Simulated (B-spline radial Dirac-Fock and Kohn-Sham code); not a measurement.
Form factor and incoherent scattering function of Md⁸⁹⁺

System: mendelevium as Md⁸⁹⁺ in the configuration [Ne] 3s2.

The run's input, task.json:

```json
{"items": [{
  "Z": 101,
  "q": 89,
  "cfg": [[1, 0, 2], [2, 0, 2], [2, 1, 6], [3, 0, 2]],
  "A": 258,
  "rrms": 5.8921,
  "do": ["scatter"],
  "s": [0.0, 0.05, 0.1, 0.15, 0.2, 0.25, 0.3, 0.35, 0.4, 0.45, 0.5, 0.6, 0.7, 0.8, 0.9, 1.0, 1.1, 1.2, 1.4, 1.6, 1.8, 2.0, 2.5, 3.0, 3.5, 4.0, 5.0, 6.0],
  "pz": [0, 0.1, 0.2, 0.3, 0.4, 0.5, 0.6, 0.8, 1.0, 1.2, 1.4, 1.6, 1.8, 2.0, 2.5, 3.0, 4.0, 5.0, 7.0, 10.0, 15.0, 20.0, 30.0, 40.0, 60.0, 100.0],
  "hv_scatter": [1000, 2000, 8047.8, 10000, 50000, 100000, 200000, 1000000]
}]}
```

Launch: `python xray_run.py task.json out`

Calculated with an atomic code on a B-spline grid, using relativistic Hartree-Fock (Dirac-Fock) wave functions, averaged over the configuration. f₀ is the Fourier transform of the spherical electron density, S the Waller-Hartree incoherent function, and s = sin θ/λ. The electron scattering factor follows from the Mott-Bethe formula f_e = 0.023934 Å⁻¹·(Z − f₀)/s².

```tsv
s (Å⁻¹)	f₀	S	f_e (Å)
0	12.000	0.000	–
0.05	11.999	0.002	852.060
0.1	11.996	0.007	213.022
0.15	11.991	0.015	94.682
0.2	11.984	0.026	53.263
0.25	11.975	0.041	34.092
0.3	11.964	0.058	23.678
0.35	11.951	0.079	17.398
0.4	11.936	0.103	13.323
0.45	11.920	0.130	10.529
0.5	11.901	0.160	8.530
0.6	11.858	0.228	5.926
0.7	11.807	0.308	4.357
0.8	11.750	0.397	3.338
0.9	11.685	0.495	2.639
1	11.614	0.602	2.139
1.1	11.537	0.716	1.770
1.2	11.453	0.836	1.488
1.4	11.269	1.093	1.096
1.6	11.065	1.364	0.841
1.8	10.845	1.643	0.666
2	10.610	1.924	0.541
2.5	9.980	2.603	0.349
3	9.324	3.222	0.244
3.5	8.677	3.778	0.180
4	8.059	4.286	0.139
5	6.954	5.220	0.090
6	6.019	6.082	0.063
```

f₀ starts at the number of electrons, 12. The sum of ⟨r²⟩ over the electrons is 0.05428 bohr². For an ion f_e diverges as s goes to zero, because of the net charge.
